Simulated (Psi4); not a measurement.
Psi4 was given this input:
```
memory 2 GB

molecule mol {
0 2
  C     1.946450    0.597998    0.284733
  O     1.316333   -0.633907   -0.071858
  B     0.003324   -0.818345   -0.209059
  O    -0.875853    0.206966   -0.018064
  C    -2.271671    0.137859   -0.111246
  H     1.019830    1.587339    0.419110
  H     2.476578    0.451503    1.227108
  H     2.659331    0.855085   -0.500026
  H    -2.702554   -0.030009    0.880691
  H    -2.632898    1.093220   -0.498285
  H    -2.594751   -0.667155   -0.777970
}

set basis 6-31g
set reference uhf
set stability_analysis check
set scf_type pk

energy('scf')
print_variables()
```

Task: Give the dipole moment at the level HF/6-31G run with Psi4.

Result: 1.86 D

Task: Predict the nuclear repulsion energy from HF/6-31G.

Result: 163.2851 Eh

Task: Predict the number of basis functions from HF/6-31G.

Result: 57

Task: Estimate the total energy that HF/6-31G returns for this input.

Result: -253.5084 Eh

These values belong to the state on which the SCF converged, which isn't shown to be the lowest.
